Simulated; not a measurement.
Calculation: r2SCAN-D4/def2-SVP run with an electronic-structure code. No frequencies were computed at this level.

Input:
```yaml
crystal:
  periodic: [false, false, false]
  atoms:
    - { symbol: W, position_ang: [-0.061452, 0.025242, 0.028569] }
    - { symbol: Cl, position_ang: [0.083798, 1.461582, 1.864892] }
    - { symbol: Cl, position_ang: [1.990791, 0.736393, -0.586194] }
    - { symbol: Cl, position_ang: [0.09959, -1.607062, -1.63458] }
    - { symbol: Cl, position_ang: [-0.941056, 1.572378, -1.331756] }
    - { symbol: N, position_ang: [-1.925809, -0.422406, 0.411816] }
    - { symbol: H, position_ang: [-2.750554, 0.030575, 0.013616] }
    - { symbol: H, position_ang: [-2.272709, -1.147064, 1.04202] }
    - { symbol: N, position_ang: [0.557444, -1.359967, 1.246751] }
    - { symbol: H, position_ang: [0.766794, -2.332531, 1.010591] }
    - { symbol: H, position_ang: [0.757279, -1.252638, 2.243762] }
basis:
  gaussian: { orbitals: def2-svp }
hamiltonian:
  xc: r2scan
  dispersion: d4
relax:
  max_steps: 150
```

Output:

```
Functional definition: r2SCAN
1663 factors; their error is unknown
mean field evaluation 1: about -54930.4282 eV, gradient 8.6e1 eV
mean field evaluation 2: about -54714.3837 eV, gradient 2.7e2 eV
mean field evaluation 4: about -54939.0543 eV, gradient 5.6e1 eV
mean field evaluation 8: about -54946.1685 eV, gradient 1.3e0 eV
mean field evaluation 16: about -54946.0794 eV, gradient 2.1e-3 eV
mean field -54946.07939035 eV, -2019.2311738052 hartree, gradient 2.4e-5 eV, S^2 0.000000; 0 other end points of the search recorded, 0 dependent functions left out
reference -54946.07941540 eV, -2019.2311747257 hartree; 50, 50 occupied and 102, 102 virtual orbitals, 1663 factors
relax step   1: F+E_penalty+E_count = -54946.20464967 eV  Δ(F+E_penalty+E_count) = +0.000e0 eV  max|allowed force component| = 1.722e0 eV/Å  Δτ_max = 0.0000 Å  (35 SCF iters, accepted)
these checks for a lower state are left out or cut short: starts, cluster_reference, orbital_swaps, neighbouring_geometries, increment
1663 factors; their error is unknown
mean field -54946.30512664 eV, -2019.2394694609 hartree, gradient 2.0e-5 eV, S^2 0.000000; 0 other end points of the search recorded, 0 dependent functions left out
reference -54946.30515141 eV, -2019.2394703710 hartree; 50, 50 occupied and 102, 102 virtual orbitals, 1663 factors
relax step   2: F+E_penalty+E_count = -54946.42843400 eV  Δ(F+E_penalty+E_count) = -2.238e-1 eV  max|allowed force component| = 5.163e-1 eV/Å  Δτ_max = 0.1701 Å  (42 SCF iters, accepted)
these checks for a lower state are left out or cut short: starts, cluster_reference, orbital_swaps, neighbouring_geometries, increment
1663 factors; their error is unknown
mean field evaluation 32: about -54946.4399 eV, gradient 4.6e-1 eV
mean field -54946.34080527 eV, -2019.2407806261 hartree, gradient 2.2e-5 eV, S^2 0.000000; 0 other end points of the search recorded, 0 dependent functions left out
reference -54946.34083002 eV, -2019.2407815358 hartree; 50, 50 occupied and 102, 102 virtual orbitals, 1663 factors
relax step   3: F+E_penalty+E_count = -54946.46443553 eV  Δ(F+E_penalty+E_count) = -3.600e-2 eV  max|allowed force component| = 6.423e-1 eV/Å  Δτ_max = 0.1042 Å  (43 SCF iters, accepted)
these checks for a lower state are left out or cut short: starts, cluster_reference, orbital_swaps, neighbouring_geometries, increment
1663 factors; their error is unknown
mean field -54946.36881624 eV, -2019.2418100104 hartree, gradient 2.5e-5 eV, S^2 0.000000; 0 other end points of the search recorded, 0 dependent functions left out
reference -54946.36884097 eV, -2019.2418109191 hartree; 50, 50 occupied and 102, 102 virtual orbitals, 1663 factors
relax step   4: F+E_penalty+E_count = -54946.49276617 eV  Δ(F+E_penalty+E_count) = -2.833e-2 eV  max|allowed force component| = 2.238e-1 eV/Å  Δτ_max = 0.0613 Å  (36 SCF iters, accepted)
these checks for a lower state are left out or cut short: starts, cluster_reference, orbital_swaps, neighbouring_geometries, increment
1663 factors; their error is unknown
mean field -54946.37417758 eV, -2019.2420070360 hartree, gradient 1.1e-5 eV, S^2 0.000000; 0 other end points of the search recorded, 0 dependent functions left out
reference -54946.37420229 eV, -2019.2420079442 hartree; 50, 50 occupied and 102, 102 virtual orbitals, 1663 factors
relax step   5: F+E_penalty+E_count = -54946.49816499 eV  Δ(F+E_penalty+E_count) = -5.399e-3 eV  max|allowed force component| = 1.528e-1 eV/Å  Δτ_max = 0.0296 Å  (37 SCF iters, accepted)
these checks for a lower state are left out or cut short: starts, cluster_reference, orbital_swaps, neighbouring_geometries, increment
1663 factors; their error is unknown
mean field -54946.37574360 eV, -2019.2420645863 hartree, gradient 1.2e-5 eV, S^2 0.000000; 0 other end points of the search recorded, 0 dependent functions left out
reference -54946.37576832 eV, -2019.2420654946 hartree; 50, 50 occupied and 102, 102 virtual orbitals, 1663 factors
relax step   6: F+E_penalty+E_count = -54946.49975151 eV  Δ(F+E_penalty+E_count) = -1.587e-3 eV  max|allowed force component| = 1.588e-1 eV/Å  Δτ_max = 0.0353 Å  (36 SCF iters, accepted)
these checks for a lower state are left out or cut short: starts, cluster_reference, orbital_swaps, neighbouring_geometries, increment
1663 factors; their error is unknown
mean field evaluation 64: about -54946.3764 eV, gradient 1.2e-3 eV
mean field -54946.37643281 eV, -2019.2420899141 hartree, gradient 2.4e-5 eV, S^2 0.000000; 0 other end points of the search recorded, 0 dependent functions left out
reference -54946.37645752 eV, -2019.2420908222 hartree; 50, 50 occupied and 102, 102 virtual orbitals, 1663 factors
relax step   7: F+E_penalty+E_count = -54946.50047269 eV  Δ(F+E_penalty+E_count) = -7.212e-4 eV  max|allowed force component| = 1.008e-2 eV/Å  Δτ_max = 0.0109 Å  (38 SCF iters, accepted)
these checks for a lower state are left out or cut short: starts, cluster_reference, orbital_swaps, neighbouring_geometries, increment
1663 factors; their error is unknown
mean field -54946.37645381 eV, -2019.2420906857 hartree, gradient 2.6e-5 eV, S^2 0.000000; 0 other end points of the search recorded, 0 dependent functions left out
reference -54946.37647851 eV, -2019.2420915936 hartree; 50, 50 occupied and 102, 102 virtual orbitals, 1663 factors
relax step   8: F+E_penalty+E_count = -54946.50048468 eV  Δ(F+E_penalty+E_count) = -1.199e-5 eV  max|allowed force component| = 3.775e-3 eV/Å  Δτ_max = 0.0017 Å  (39 SCF iters, accepted)
1663 factors; their error is unknown
mean field evaluation 96: about -54946.3765 eV, gradient 6.7e-5 eV
mean field -54946.37645381 eV, -2019.2420906857 hartree, gradient 2.7e-5 eV, S^2 0.000000; 1 other end points of the search recorded, 0 dependent functions left out
reference -54946.37647851 eV, -2019.2420915936 hartree; 50, 50 occupied and 102, 102 virtual orbitals, 1663 factors
Total energy: -54946.50050939 eV, -2019.2466496443 hartree
Atom 0 at    -0.032615     0.017106     0.036002 Å, force    -0.003775    -0.002934     0.001781 eV/Å
Atom 1 at     0.208044     1.357521     1.932259 Å, force    -0.000022     0.000116     0.000327 eV/Å
Atom 2 at     2.000549     0.911261    -0.738860 Å, force     0.000018    -0.000145     0.000380 eV/Å
Atom 3 at     0.224341    -1.686537    -1.539489 Å, force     0.000295    -0.000379    -0.000253 eV/Å
Atom 4 at    -1.096939     1.600854    -1.356958 Å, force     0.000235    -0.000244     0.000050 eV/Å
Atom 5 at    -1.907735    -0.407360     0.398746 Å, force     0.001965    -0.000280     0.000859 eV/Å
Atom 6 at    -2.697707     0.075025    -0.028474 Å, force     0.000003     0.000865    -0.000480 eV/Å
Atom 7 at    -2.207453    -1.140856     1.040082 Å, force     0.001502     0.000587    -0.000716 eV/Å
Atom 8 at     0.514986    -1.396263     1.277924 Å, force     0.001476     0.000731     0.000429 eV/Å
Atom 9 at     0.652465    -2.370360     1.008637 Å, force    -0.000925     0.000766    -0.001140 eV/Å
Atom 10 at     0.646181    -1.255889     2.279619 Å, force    -0.000772     0.000918    -0.001237 eV/Å
Dipole moment:    -0.575736    -0.800687     0.699132 e Å
```

Cost: around 100 core-seconds (rough).
